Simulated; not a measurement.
HBeClO (SMILES [OH][Be][Cl]), singlet, at a GFN2-xTB geometry (such geometries of metal compounds can be far from the true shape).

Here is a job for the program.
Input:
```yaml
crystal:
  periodic: [false, false, false]
  atoms:
    - {symbol: Be, position_ang: [-0.34575378, -0.22770992, 0.38729623]}
    - {symbol: Cl, position_ang: [0.69705617, 0.49247826, -0.86209115]}
    - {symbol: O, position_ang: [-1.10635653, -0.78619100, 1.37933817]}
    - {symbol: H, position_ang: [-1.61608745, -1.17176273, 2.07165917]}
basis:
  gaussian:
    orbitals: def2-SV_P_.json
hamiltonian:
  xc: b3lyp
```
The basis file holds def2-SV(P) in the JSON format of the Basis Set Exchange.

Problem. What does this run give for the total energy, number of basis functions?

Solution. 
```json
{
 "total_energy": "-550.6947 Eh",
 "number_of_basis_functions": "43"
}
```
